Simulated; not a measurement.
Initial-state core-level shifts of neutral tennessine when its valence configuration changes from [Rn] 5f14 6d10 7s2 7p5. Calculated with a radial shooting solver on a logarithmic mesh with Libxc functionals: scalar-relativistic Kohn-Sham, PBE, spin-polarised, spherical densities, point nucleus; open shells are filled with parallel spins first (spin-orbit coupling, left out, can overturn this in heavy ions). Shifts are changes of the shell-averaged eigenvalues in eV (positive: less bound).

valence	2s	3p	4s	6s
5f13.5 6d10 7s2 7p5.5	-7.959	-8.471	-8.205	-4.881
5f14 6d9 7s2 7p6	-5.143	-5.074	-5.019	-4.679
5f14 6d9.5 7s1.5 7p6	-3.761	-3.730	-3.707	-3.511
5f14 6d10 7s1 7p6	-2.390	-2.398	-2.406	-2.348
5f13 6d10 7s2 7p6	-15.994	-17.027	-16.481	-9.758

Run times: 6 timed runs behind this took 0.44 to 0.46 s of wall time each (median 0.44 s), on one thread (processor not recorded).
